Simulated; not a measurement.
`BOC(=N)Cl` + `C=N` → `BN=C` + `N=C(O)Cl` at 700 K and 1 bar (ligand exchange at a B–O bond).

Isolated molecules relaxed with PBE0-D4/def2-TZVP; ΔE leaves out vibrations. CCSD(T)/CBS adds triple-zeta CCSD(T) − MP2 to the extrapolated MP2 energy (def2 sets, frozen cores). This one scheme is used for every species. Each species was taken in one conformer, which may not be the lowest.

```
    species  CCSD(T)/CBS energy (Eh)  H − E (kJ/mol)  S (J/(mol·K))
`BOC(=N)Cl`               -654.30551           188.3          407.9
      `C=N`                -94.52360           135.6          268.6
     `BN=C`               -119.93970           180.8          320.8
 `N=C(O)Cl`               -628.89533           143.9          348.8
```

H − E and S are ideal-gas, rigid-rotor, harmonic terms from PBE0-D4/def2-TZVP, for one conformer and one mirror image of each species. 1 Eh = 2625.50 kJ/mol, R = 8.31446 J/(mol·K).

Q: By hand: ΔE, ΔH, ΔS and ΔG.

A: ΔE = (-119.93970) + (-628.89533) − (-654.30551) − (-94.52360) = -0.00592 Eh = -15.5 kJ/mol. Δ(H − E) = 180.8 + 143.9 − 188.3 − 135.6 = 0.8, so ΔH = -14.7 kJ/mol. ΔS = 320.8 + 348.8 − 407.9 − 268.6 = -6.9 J/(mol·K). ΔG = -14.7 − 700 × (-6.9)/1000 = -9.9 kJ/mol.

Q: By hand: the equilibrium constant, and the temperature at which ΔG would vanish if ΔH and ΔS stayed fixed.

A: log₁₀ K = −ΔG/(RT ln 10) = 0.7. ΔG = 0 at ΔH/ΔS = 2130 K, though so small a ΔS makes that figure unsure.

The number of gas molecules stays the same, so ΔS is small and ΔH decides. A doubt of 5 kJ/mol in ΔE shifts log₁₀ K by 0.4 here. Other conformers and mirror images would add mixing entropy, several J/(mol·K) or more a flexible species. These are equilibria of isolated gas molecules and say nothing of rates. Largest T1 diagnostic: 0.016 (customary marks: 0.02 for closed shells, 0.045 for open ones).

Wall-clock times of runs on species here (5 to 8 atoms): PBE0-D4/def2-TZVP relaxation (4 runs), 8 to 73 s each; PBE0-D4/def2-TZVP vibrational analysis (4 runs), 11 s to 3.9 min each. They ran on 2 threads of Arm Neoverse N1 or Arm Neoverse V1 (where recorded). Some hosts were shared, and the program was a development build.
